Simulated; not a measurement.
Relaxation of C2H7BFN (12 atoms, charge 0, multiplicity 1), to a largest force component of 0.02 eV/Å in at most 50 steps.

The calculation used UHF/cc-pVDZ.

```xyz
12
Properties=species:S:1:pos:R:3:forces:R:3
C -1.722 0.480 -0.563 -1.49 2.88 -1.30
B -0.438 -0.333 -0.560 -0.32 0.84 2.12
N 0.266 -0.574 0.747 0.90 -1.33 0.22
C 1.732 -0.029 0.691 2.32 -1.44 2.21
F 1.628 1.336 0.599 -0.78 0.72 -0.85
H -1.560 1.561 -0.195 -0.08 -1.68 -0.28
H -2.502 0.040 0.075 0.16 0.07 -0.11
H -2.120 0.609 -1.619 0.22 -0.29 1.34
H -0.010 -0.767 -1.525 0.91 -1.04 -0.91
H 0.370 -1.611 0.902 0.07 2.09 0.20
H 0.181 -0.074 1.655 -1.66 -1.08 -1.28
H 2.238 -0.447 -0.157 -0.25 0.26 -1.37
```

Q: Where does it end, and by what steps?

A: It did not converge within its limit. The force dipped under the threshold on the way, but the program's further checks kept it going. After 49 steps the energy has fallen by 1.804 eV; H9 moved furthest, 1.85 Å. Parted: N3–C4 (1.57 → 3.75 Å).

```json
{"step": "0", "energy less start (eV)": "0.0000", "largest force component (eV/Å)": "2.878", "accepted": "yes"}
{"step": "2", "energy less start (eV)": "-1.0854", "largest force component (eV/Å)": "0.669", "accepted": "yes"}
{"step": "4", "energy less start (eV)": "-1.1603", "largest force component (eV/Å)": "0.418", "accepted": "yes"}
{"step": "6", "energy less start (eV)": "-1.2165", "largest force component (eV/Å)": "0.505", "accepted": "yes"}
{"step": "8", "energy less start (eV)": "-1.2718", "largest force component (eV/Å)": "0.793", "accepted": "yes"}
{"step": "10", "energy less start (eV)": "-1.5302", "largest force component (eV/Å)": "0.761", "accepted": "yes"}
{"step": "12", "energy less start (eV)": "-1.7060", "largest force component (eV/Å)": "0.797", "accepted": "yes"}
{"step": "14", "energy less start (eV)": "-1.7363", "largest force component (eV/Å)": "0.681", "accepted": "yes"}
{"step": "16", "energy less start (eV)": "-1.7484", "largest force component (eV/Å)": "0.174", "accepted": "yes"}
{"step": "18", "energy less start (eV)": "-1.7529", "largest force component (eV/Å)": "0.080", "accepted": "yes"}
{"step": "20", "energy less start (eV)": "-1.7540", "largest force component (eV/Å)": "0.134", "accepted": "yes"}
{"step": "22", "energy less start (eV)": "-1.7551", "largest force component (eV/Å)": "0.050", "accepted": "yes"}
{"step": "24", "energy less start (eV)": "-1.7579", "largest force component (eV/Å)": "0.164", "accepted": "yes"}
{"step": "26", "energy less start (eV)": "-1.7652", "largest force component (eV/Å)": "0.434", "accepted": "yes"}
{"step": "28", "energy less start (eV)": "-1.7846", "largest force component (eV/Å)": "0.356", "accepted": "yes"}
{"step": "30", "energy less start (eV)": "-1.7864", "largest force component (eV/Å)": "0.498", "accepted": "no"}
{"step": "32", "energy less start (eV)": "-1.7986", "largest force component (eV/Å)": "0.079", "accepted": "yes"}
{"step": "34", "energy less start (eV)": "-1.8007", "largest force component (eV/Å)": "0.096", "accepted": "yes"}
{"step": "36", "energy less start (eV)": "-1.8014", "largest force component (eV/Å)": "0.032", "accepted": "yes"}
{"step": "38", "energy less start (eV)": "-1.8017", "largest force component (eV/Å)": "0.043", "accepted": "yes"}
{"step": "40", "energy less start (eV)": "-1.8020", "largest force component (eV/Å)": "0.016", "accepted": "yes"}
{"step": "42", "energy less start (eV)": "-1.8024", "largest force component (eV/Å)": "0.094", "accepted": "yes"}
{"step": "44", "energy less start (eV)": "-1.8032", "largest force component (eV/Å)": "0.055", "accepted": "yes"}
{"step": "46", "energy less start (eV)": "-1.8023", "largest force component (eV/Å)": "0.331", "accepted": "no"}
{"step": "48", "energy less start (eV)": "-1.8040", "largest force component (eV/Å)": "0.109", "accepted": "yes"}
{"step": "49", "energy less start (eV)": "-1.8042", "largest force component (eV/Å)": "0.066", "accepted": "yes"}
```

```xyz
12
Properties=species:S:1:pos:R:3
C -1.480 0.512 -0.648
B -0.998 -0.961 -0.317
N -0.123 -1.236 0.733
C 2.648 1.274 0.403
F 1.750 1.354 1.352
H -1.051 1.275 0.007
H -2.572 0.577 -0.575
H -1.233 0.771 -1.684
H -1.381 -1.892 -0.983
H 0.173 -2.161 0.964
H 0.236 -0.532 1.344
H 2.095 1.208 -0.547
```

The run took 74 s on 2 threads of Intel(R) Xeon(R) Platinum 8488C (Sapphire Rapids), with other jobs on the host, peak memory 0.27 GiB.
